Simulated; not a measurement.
All-electron atom: the neptunium ion Np13+ in [Hg].

All-electron calculation, scalar-relativistic Kohn-Sham, PBEsol, spin-polarised, spherical densities, finite nucleus; Fermi nuclear charge, rms radius 5.7436 fm. Program: a radial shooting solver on a logarithmic mesh with Libxc functionals.

Energy parts (hartree):
total: -28698.9908
kinetic: 33861.8585
electron-nucleus: -72121.9817
Hartree: 10027.4029
exchange-correlation: -466.2704

Orbitals (lengths in bohr, moments of r in powers of bohr; r(90%) holds 90 % of the orbital's charge):
orbital,occ.,eigenvalue (hartree),r(90%)
1s,2,-4380.540,0.0249
2s,2,-828.9732,0.0882
2p,6,-688.0802,0.0862
3s,2,-215.9581,0.214
3p,6,-176.9267,0.224
3d,10,-143.4856,0.211
4s,2,-61.16539,0.450
4p,6,-48.40048,0.490
4d,10,-35.71148,0.520
4f,14,-22.34288,0.535
5s,2,-19.53837,0.912
5p,6,-15.49618,1.03
5d,10,-11.22614,1.19
6s,2,-8.43631,1.74
6p,0,-7.08354,1.96
7s,0,-4.76902,2.90

The highest occupied level is 6s at -229.56 eV. The density falls to 0.001 e/bohr^3 at r = 2.33 bohr.

The calculation behind this took 0.29 s (wall time) on one thread (processor not recorded).
